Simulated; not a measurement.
Reactions of `CC(O)=CCl`.

Gas-phase electronic energies from the program, PBE0-D4/def2-TZVP geometries. CCSD(T)/CBS is the MP2 limit (def2-TZVPP, def2-QZVPP) plus CCSD(T) − MP2 in def2-TZVPP, frozen cores. This one scheme is used for every species. Double bonds are as drawn, so ΔE can hold a change between cis and trans. Functionals use def2-TZVPP. For V outer-core shells are correlated without core-valence functions, which leaves a few kJ/mol of doubt a bond. Scalar relativity is left out up to krypton. Each species was taken in one conformer, which may not be the lowest.

| reaction | CCSD(T)/CBS(def2) (eV) |
| --- | --- |
| `C/C(O)=C/Cl` + `O[SiH]1C=N1` → `CO[SiH]1C=N1` + `O/C=C\Cl` | 0.90 |
| `C/C(O)=C/Cl` + `CCl` → `C/C(O)=C/CCl` + HCl | ? |
| `C/C(O)=C/Cl` + `C=O` → `C/C(C=O)=C\Cl` + H₂O | -0.67 |
| `C/C(O)=C/Cl` + `[O]=[V]([OH])([OH])[F]` → `C[O][V](=[O])([OH])[F]` + `O/C=C\Cl` | 0.65 |

Q: Fill in the missing values. (Best estimate.)

A: the program gave: `C/C(O)=C/Cl` + `CCl` → `C/C(O)=C/CCl` + HCl: -0.20 eV.

Largest T1 diagnostic: 0.032, for `[O]=[V]([OH])([OH])[F]`, so its coupled-cluster energy is less sure.

Wall-clock times of runs on species here: PBE0-D4/def2-TZVP vibrational analysis (9 runs), 0.8 to 99 s each. They ran on 2 to 4 threads of various AMD EPYC, Arm Neoverse and Intel Xeon processors (where recorded), plus one NVIDIA H100 GPU for one of the runs. Some shared hosts and GPUs; development build.
